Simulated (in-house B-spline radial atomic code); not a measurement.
Ionisation energies with and without relativity, with size and susceptibility from the Dirac run. Dirac energy differences include first-order Breit, QED and recoil terms. NIST's values go from ground level to ground level; the uncertainty of those that are theory runs from under 0.1 % in few-electron ions to several per cent in heavy many-electron ones. Computed with an all-electron radial atomic-structure program (B-spline basis): non-relativistic Hartree-Fock and Dirac-Hartree-Fock, averages of the configuration (point nuclei without relativity, finite nuclei with it).

```
 ion  configuration     configuration after  ionisation non-relativistic (eV)  ionisation Dirac Breit and QED (eV)  tabulated value (eV)    tabulated kind  radius at density 0.001 (bohr)  diamagnetic susceptibility (10⁻⁶ cm³/mol)
Pa4+       [Rn] 5f1  [Xe] 4f14 5d10 6s2 6p6                             50.34                                42.76                  44.3  tabulated theory                           3.477                                    -37.735
 U4+       [Rn] 5f2                [Rn] 5f1                             52.49                                44.62                    46  tabulated theory                           3.439                                    -37.618
Np4+       [Rn] 5f3                [Rn] 5f2                             54.58                                46.40                    48  tabulated theory                           3.401                                     -37.42
Pu4+       [Rn] 5f4                [Rn] 5f3                             56.62                                48.11                    49  tabulated theory                           3.363                                    -37.166
Am4+       [Rn] 5f5                [Rn] 5f4                             58.61                                49.75                    50  tabulated theory                           3.326                                    -36.873
Cm4+       [Rn] 5f6                [Rn] 5f5                             60.57                                51.33                    51  tabulated theory                            3.29                                    -36.553
Bk4+       [Rn] 5f7                [Rn] 5f6                             62.49                                52.86                    56  tabulated theory                           3.255                                    -36.214
Cf4+       [Rn] 5f8                [Rn] 5f7                             64.39                                54.35                  51.9  tabulated theory                           3.222                                    -35.861
Es4+       [Rn] 5f9                [Rn] 5f8                             66.26                                55.80                  54.1  tabulated theory                            3.19                                      -35.5
Fm4+      [Rn] 5f10                [Rn] 5f9                             68.10                                57.20                    55  tabulated theory                           3.159                                    -35.133
Md4+      [Rn] 5f11               [Rn] 5f10                             69.92                                58.57                  54.1  tabulated theory                           3.129                                    -34.763
No4+      [Rn] 5f12               [Rn] 5f11                             71.72                                59.90                    60  tabulated theory                           3.101                                    -34.393
Lr4+      [Rn] 5f13               [Rn] 5f12                             73.50                                61.20                    56  tabulated theory                           3.073                                    -34.023
Rf4+      [Rn] 5f14               [Rn] 5f13                             75.26                                62.46                    64  tabulated theory                           3.047                                    -33.654
Db4+  [Rn] 5f14 6d1               [Rn] 5f14                             44.95                                42.75                    43  tabulated theory                           3.271                                    -35.109
Sg4+  [Rn] 5f14 6d2           [Rn] 5f14 6d1                             47.08                                44.79                  47.2    semi-empirical                           3.376                                    -36.261
```

Timing: 64 timed runs behind this took 0.09 to 3.1 s of wall time each (median 0.67 s), on one thread (processor not recorded).
